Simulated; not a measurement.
The numbers below are computed, except where a source is named.
Species: neutral erbium. Configuration: [Xe] 4f12 7s2 (not the ground configuration).

Level of theory: Dirac Kohn-Sham, PBE, spin-unpolarised, spherical densities, finite nucleus; open shells fill j = l - 1/2 first; Fermi nuclear charge, rms radius 5.2516 fm (a radial shooting solver on a logarithmic mesh with Libxc functionals).

Energy parts (Ry):
total: -26196.1168
kinetic: 28907.4166
electron-nucleus: -64781.1238
Hartree: 10235.8559
exchange-correlation: -558.2655

Orbitals (lengths in bohr, moments of r in powers of bohr; <r^-3> diverges for s and p1/2; r(max) is where P^2 peaks):
orbital	occ.	eigenvalue (Ry)	<r^4>	<1/r>	r(max)	<r^-3>
1s1/2	2	-4211.508	8.648e-07	77.54	0.01286	-
2s1/2	2	-707.5309	0.0001338	18.65	0.07342	-
2p1/2	2	-674.0060	0.00008189	18.63	0.05512	-
2p3/2	4	-606.6181	0.0001118	16.15	0.06134	12190
3s1/2	2	-158.8879	0.005077	6.826	0.2074	-
3p1/2	2	-144.1594	0.004556	6.742	0.1950	-
3p3/2	4	-130.0057	0.005744	6.110	0.2080	2658
3d3/2	4	-104.7903	0.004039	5.995	0.1642	452.5
3d5/2	6	-101.6969	0.004338	5.841	0.1679	395.5
4s1/2	2	-31.72254	0.1240	2.854	0.4743	-
4p1/2	2	-25.83393	0.1393	2.745	0.4765	-
4p3/2	4	-22.65075	0.1763	2.527	0.5042	598.2
4d3/2	4	-12.95496	0.2460	2.305	0.5070	87.13
4d5/2	6	-12.37669	0.2658	2.251	0.5159	74.82
4f5/2	6	-0.75660	2.765	1.661	0.5069	10.88
4f7/2	6	-0.67695	3.222	1.632	0.5124	10.35
5s1/2	2	-4.29854	4.706	1.064	1.114	-
5p1/2	2	-2.71289	8.156	0.9319	1.217	-
5p3/2	4	-2.31793	11.03	0.8550	1.305	72.54
7s1/2	2	-0.14453	7842	0.1528	7.846	-

The highest occupied level is 7s1/2 at -1.966 eV. The electron density at the nucleus is 8.728e+05 e/bohr^3. The density falls to 0.001 e/bohr^3 at r = 3.47 bohr. Summed over all electrons, <r^2> = 188.1 bohr^2, which gives a Langevin (diamagnetic) susceptibility term of -149 x 10^-6 cm^3/mol.

Cost: the calculation behind this took 0.31 s of wall time on one thread (processor not recorded).
